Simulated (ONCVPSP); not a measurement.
## LDA (Perdew-Zunger) ONCV dataset for potassium, scalar-relativistic all-electron reference.

Input for ONCVPSP 4.0.1:

```
# ATOM AND REFERENCE CONFIGURATION
# atsym  z   nc   nv     iexc    psfile
  K 19.00    3    3        3      upf
#
#   n    l    f
    1    0    2.00
    2    0    2.00
    2    1    6.00
    3    0    2.00
    3    1    6.00
    4    0    1.00
#
# PSEUDOPOTENTIAL AND OPTIMIZATION
# lmax
    3
#
#   l,   rc,      ep,       ncon, nbas, qcut
    0    2.30    0.00    4    7    4.30
    1    1.70    0.00    4    8    8.80
    2    1.80    0.04    4    7    5.80
    3    2.45    0.27    4    8    5.10
#
# LOCAL POTENTIAL
# lloc, lpopt,  rc(5),   dvloc0
    4    5    1.40    2.00
#
# VANDERBILT-KLEINMAN-BYLANDER PROJECTORs
# l, nproj, debl
    0    2    3.10
    1    2    3.10
    2    2    2.00
    3    2    3.80
#
# MODEL CORE CHARGE
# icmod, fcfact, rcfact
    3    3.25    1.25
#
# LOG DERIVATIVE ANALYSIS
# epsh1, epsh2, depsh
   -3.00    5.00    0.02
#
# OUTPUT GRID
# rlmax, drl
    6.00    0.01
#
# TEST CONFIGURATIONS
# ncnf
    4
# nvcnf
#   n    l    f
    3
    3    0    2.00
    3    1    6.00
    4    0    0.00
#
    3
    3    0    2.00
    3    1    6.00
    4    0    0.50
#
    4
    3    0    2.00
    3    1    6.00
    4    0    0.00
    4    1    1.00
#
    3
    3    0    1.00
    3    1    6.00
    4    0    1.00
#
```

Command:

```bash
oncvpsp.x < K.dat > K.out
```

Resulting log (shortened: citation, most of the input echo, consistency checks and plot data are left out):

```
ONCVPSP  (Optimized Norm-Conservinng Vanderbilt PSeudopotential)
scalar-relativistic version 4.0.1

#   n    l    f        energy (Ha)
    1    0    2.00    -1.2904732E+02
    2    0    2.00    -1.2945353E+01
    2    1    6.00    -1.0290964E+01
    3    0    2.00    -1.2926818E+00
    3    1    6.00    -6.9215832E-01
    4    0    1.00    -8.9310645E-02

Reference configufation results
  iterations    25
  all-electron total energy (Ha)   -6.00556304D+02

Begin loop to  construct optimized pseudo wave functions
and semi-local pseudopoentials for all angular momenta

Calculating optimized projector #   1

 for l=   0

    Fraction of norm inside rc  0.965065
    Optimizing pswf for qcut=   4.29 a_B^-1,  ecut=   9.21 Ha
    Residual kinetic energy error=  7.18D-06 Ha

    Energy error per electron        Cutoff
         Ha          eV             Ha
         0.01000     0.27211        3.40
         0.00100     0.02721        4.62
         0.00010     0.00272        5.62
         0.00001     0.00027        8.31

Calculating optimized projector #   2

 for l=   0

    Fraction of norm inside rc  0.046075
    Optimizing pswf for qcut=   4.29 a_B^-1,  ecut=   9.21 Ha
    Residual kinetic energy error=  1.74D-05 Ha

    Energy error per electron        Cutoff
         Ha          eV             Ha
         0.01000     0.27211        2.14
         0.00100     0.02721        3.45
         0.00010     0.00272        5.13
         0.00001     0.00027       11.23

   Wellstate for l =  1  n =  5
     eigenvalue =   2.4078
     asymptotic potential =   2.9078
     half-point radius =  3.2196

Calculating optimized projector #   1

 for l=   1

    Fraction of norm inside rc  0.719985
    Optimizing pswf for qcut=   8.80 a_B^-1,  ecut=  38.69 Ha
    Residual kinetic energy error=  8.53D-09 Ha

    Energy error per electron        Cutoff
         Ha          eV             Ha
         0.01000     0.27211        8.70
         0.00100     0.02721       11.65
         0.00010     0.00272       15.05
         0.00001     0.00027       26.41

Calculating optimized projector #   2

 for l=   1

    Fraction of norm inside rc  0.115841
    Optimizing pswf for qcut=   8.80 a_B^-1,  ecut=  38.69 Ha
    Residual kinetic energy error=  1.44D-07 Ha

    Energy error per electron        Cutoff
         Ha          eV             Ha
         0.01000     0.27211        9.44
         0.00100     0.02721       13.19
         0.00010     0.00272       24.67
         0.00001     0.00027       30.80

   Wellstate for l =  2  n =  3
     eigenvalue =   0.0400
     asymptotic potential =   0.5400
     half-point radius = 11.8307

   Wellstate for l =  2  n =  5
     eigenvalue =   2.0400
     asymptotic potential =   2.5400
     half-point radius =  3.8792

Calculating optimized projector #   1

 for l=   2

    Fraction of norm inside rc  0.171136
    Optimizing pswf for qcut=   5.81 a_B^-1,  ecut=  16.87 Ha
    Residual kinetic energy error=  9.05D-04 Ha

    Energy error per electron        Cutoff
         Ha          eV             Ha
         0.01000     0.27211       12.04
         0.00100     0.02721       16.80
         0.00010     0.00272       45.94
         0.00001     0.00027       55.18

Calculating optimized projector #   2

 for l=   2

    Fraction of norm inside rc  0.135464
    Optimizing pswf for qcut=   5.81 a_B^-1,  ecut=  16.87 Ha
    Residual kinetic energy error=  2.00D-02 Ha

    Energy error per electron        Cutoff
         Ha          eV             Ha
         0.01000     0.27211       18.70
         0.00100     0.02721       48.65
         0.00010     0.00272       66.93
         0.00001     0.00027       74.72

   Wellstate for l =  3  n =  4
     eigenvalue =   0.2700
     asymptotic potential =   0.7700
     half-point radius =  9.0550

   Wellstate for l =  3  n =  7
     eigenvalue =   4.0700
     asymptotic potential =   4.5700
     half-point radius =  4.5247

Calculating optimized projector #   1

 for l=   3

    Fraction of norm inside rc  0.007728
    Optimizing pswf for qcut=   5.10 a_B^-1,  ecut=  13.01 Ha
    Residual kinetic energy error=  1.19D-07 Ha

    Energy error per electron        Cutoff
         Ha          eV             Ha
         0.01000     0.27211        0.84
         0.00100     0.02721        1.99
         0.00010     0.00272        4.78
         0.00001     0.00027        8.16

Calculating optimized projector #   2

 for l=   3

    Fraction of norm inside rc  0.174499
    Optimizing pswf for qcut=   5.10 a_B^-1,  ecut=  13.01 Ha
    Residual kinetic energy error=  6.34D-03 Ha

    Energy error per electron        Cutoff
         Ha          eV             Ha
         0.01000     0.27211       12.23
         0.00100     0.02721       23.98
         0.00010     0.00272       53.72
         0.00001     0.00027       60.34

Construct Vanderbilt / Kleinmman-Bylander projectors

B matrix Hermiticity error, ll=   0
   1   2    4.0666E-05

  Orthonormal projector coefficients  2.3013E+00  4.6359E-01

B matrix Hermiticity error, ll=   1
   1   2   -2.0870E-04

  Orthonormal projector coefficients  9.9770E-01 -5.2925E-01

B matrix Hermiticity error, ll=   2
   1   2   -4.4885E-05

  Orthonormal projector coefficients -5.0500E+00 -1.7826E+00

B matrix Hermiticity error, ll=   3
   1   2    1.3778E-06

  Orthonormal projector coefficients -1.6132E+00 -2.1691E-01

Model core correction analysis
  based on d2Exc/dn_idn_j

d2excae - all-electron derivatives

   -3.555329D-02   -3.167704D-02   -1.940765D-03
   -3.167752D-02   -2.970839D-02   -3.134136D-03
   -1.940448D-03   -3.132351D-03   -3.551843D-02

d2excps - pseudofunction derivatives with no core correction

   -4.406234D-02   -3.450347D-02   -2.489385D-03
   -3.450436D-02   -3.268687D-02   -3.255118D-03
   -2.489316D-03   -3.253353D-03   -3.555072D-02

rms 2nd derivative error    3.297936E-03

rmatch, rhocmatch    0.6705    7.3740

Teter function model core charge with specified parameters

d2excps - pseudofunction derivatives with core correction

   -3.730198D-02   -3.213909D-02   -2.104052D-03
   -3.213910D-02   -3.155226D-02   -3.126944D-03
   -2.103746D-03   -3.125167D-03   -3.552859D-02

rms 2nd derivative error    8.779914E-04

Pseudoatom total energy  -28.602323

Diagnostic tests using Vanderbilt-Kleinman-Bylander pseudopotentials
  1 or more projectors used as specified by nproj input data

   l    rcore       rmatch      e in        delta e   norm test  slope test

   0   2.3129898   2.3832172  -1.2926818   0.0000006   1.0000693   1.0000624
   0   2.3129898   2.3832172  -0.0893106   0.0000004   1.0000115   1.0000092

   1   1.7048128   1.7565746  -0.6921583  -0.0000029   1.0000537   1.0000666
   1   1.7048128   1.7565746   2.4078417   0.0000487   1.0001514   1.0001514

   2   1.8099080   1.8648607   0.0400000   0.0000019   1.0000410   1.0000410
   2   1.8099080   1.8648607   2.0400000   0.0000191   1.0001143   1.0001143

   3   2.4555768   2.5301334   0.2700000   0.0000054   1.0000019   1.0000019
   3   2.4555768   2.5301334   4.0700000   0.0000645   1.0000228   1.0000227

 Testing for bound ghosts
   n   l    E NL Schr. Eq   E Basis Diag.   E Cutoff

   1   0       -1.292681       -1.292667     35.58
   2   0       -0.089310       -0.047303     35.58

   2   1       -0.692161       -0.691615    104.08

 Testing for highly-localized positive-energy ghosts
       l    <radius>/rc     E Basis Diag.   E Cutoff

Test configuration 0

   n   l     f        eae           eps        diff
   1   0  2.0000 -129.04731594
   2   0  2.0000  -12.94535315
   2   1  6.0000  -10.29096401
   3   0  2.0000   -1.29268179   -1.29268120    5.90D-07
   3   1  6.0000   -0.69215832   -0.69216118   -2.87D-06
   4   0  1.0000   -0.08931065   -0.08931023    4.19D-07

    Total energies and differences
      AE_ref= -6.00556304D+02  AE_tst= -6.00556304D+02  dif=  0.00D+00
      PS_ref= -2.86023231D+01  PS_tst= -2.86023231D+01  dif= -4.62D-14
      PSP excitation error=  4.62D-14

Test configuration 1

   n   l     f        eae           eps        diff
   1   0  2.0000 -129.27623333
   2   0  2.0000  -13.17400221
   2   1  6.0000  -10.51958156
   3   0  2.0000   -1.51981584   -1.52024908   -4.33D-04
   3   1  6.0000   -0.91765296   -0.91777040   -1.17D-04

    Total energies and differences
      AE_ref= -6.00556304D+02  AE_tst= -6.00394365D+02  dif=  1.62D-01
      PS_ref= -2.86023231D+01  PS_tst= -2.84403720D+01  dif=  1.62D-01
      PSP excitation error= -1.16D-05

Test configuration 2

   n   l     f        eae           eps        diff
   1   0  2.0000 -129.15388624
   2   0  2.0000  -13.05180314
   2   1  6.0000  -10.39740558
   3   0  2.0000   -1.39850867   -1.39866702   -1.58D-04
   3   1  6.0000   -0.79740811   -0.79744725   -3.91D-05
   4   0  0.5000   -0.16278276   -0.16278811   -5.35D-06

    Total energies and differences
      AE_ref= -6.00556304D+02  AE_tst= -6.00493471D+02  dif=  6.28D-02
      PS_ref= -2.86023231D+01  PS_tst= -2.85394865D+01  dif=  6.28D-02
      PSP excitation error= -3.52D-06

Test configuration 3

   n   l     f        eae           eps        diff
   1   0  2.0000 -129.10268159
   2   0  2.0000  -13.00092963
   2   1  6.0000  -10.34644857
   3   0  2.0000   -1.34796096   -1.34833777   -3.77D-04
   3   1  6.0000   -0.74652509   -0.74664685   -1.22D-04
   4   1  1.0000   -0.05183224   -0.05183338   -1.15D-06

    Total energies and differences
      AE_ref= -6.00556304D+02  AE_tst= -6.00496388D+02  dif=  5.99D-02
      PS_ref= -2.86023231D+01  PS_tst= -2.85424015D+01  dif=  5.99D-02
      PSP excitation error= -5.28D-06

Test configuration 4

   n   l     f        eae           eps        diff
   1   0  2.0000 -129.66269023
   2   0  2.0000  -13.54369063
   2   1  6.0000  -10.89036863
   3   0  1.0000   -1.79433003   -1.81231027   -1.80D-02
   3   1  6.0000   -1.17342630   -1.17802505   -4.60D-03
   4   0  1.0000   -0.32533757   -0.32628986   -9.52D-04

    Total energies and differences
      AE_ref= -6.00556304D+02  AE_tst= -5.99019122D+02  dif=  1.54D+00
      PS_ref= -2.86023231D+01  PS_tst= -2.70567762D+01  dif=  1.55D+00
      PSP excitation error= -8.36D-03
```

The run took about 3.5 s on one core of a shared server CPU.
